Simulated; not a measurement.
Values are calculated unless marked as measured or tabulated.
Effect of the nuclear size on neutral meitnerium, [Rn] 5f14 6d7 7s2. Code: a radial shooting solver on a logarithmic mesh with Libxc functionals. Model: Dirac Kohn-Sham, relativistic LDA (MacDonald-Vosko exchange, VWN5 correlation), spin-unpolarised, spherical densities, finite nucleus; open shells fill j = l - 1/2 first; Fermi nuclear charge, rms radius 6.02 fm. The rms radius is varied about that value; shifts are against it.

| rms radius (fm) | total energy shift (eV) | density at nucleus (e/bohr^3) | 1s1/2 shift (meV) | 2s1/2 shift (meV) | 6s1/2 shift (meV) | 6p1/2 shift (meV) | 7s1/2 shift (meV) | 6d5/2 shift (meV) | 7p1/2 (empty) shift (meV) |
|---|---|---|---|---|---|---|---|---|---|
| 5.2551 | -464 | 2.94e+07 | -167000 | -34200 | -155 | -14.7 | -14.2 | 6.48 | 1.26 |
| 5.7487 | -165 | 2.721e+07 | -59400 | -12200 | -55.3 | -5.25 | -5.07 | 2.31 | 0.450 |
| 6.0196 | 0 | 2.615e+07 | 0.000 | 0.000 | 0.000 | 0.000 | 0.000 | 0.000 | 0.000 |
| 6.4229 | 248 | 2.473e+07 | 89200 | 18300 | 82.9 | 7.92 | 7.60 | -3.47 | -0.673 |
| 6.9105 | 551 | 2.322e+07 | 198000 | 40500 | 184 | 17.6 | 16.9 | -7.71 | -1.49 |

Slopes of the eigenvalues against <r^2> in GHz/fm^2, as finite differences over the two radii next to the reference (eigenvalue slopes, not the field-shift constants of lines): 1s1/2 4380000, 2s1/2 897000, 6s1/2 4070, 6p1/2 388, 7s1/2 373, 6d5/2 -170, 7p1/2 (empty) -33.1.

Time and hardware: 5 timed runs behind this took 0.21 s of wall time each, on one thread (processor not recorded).
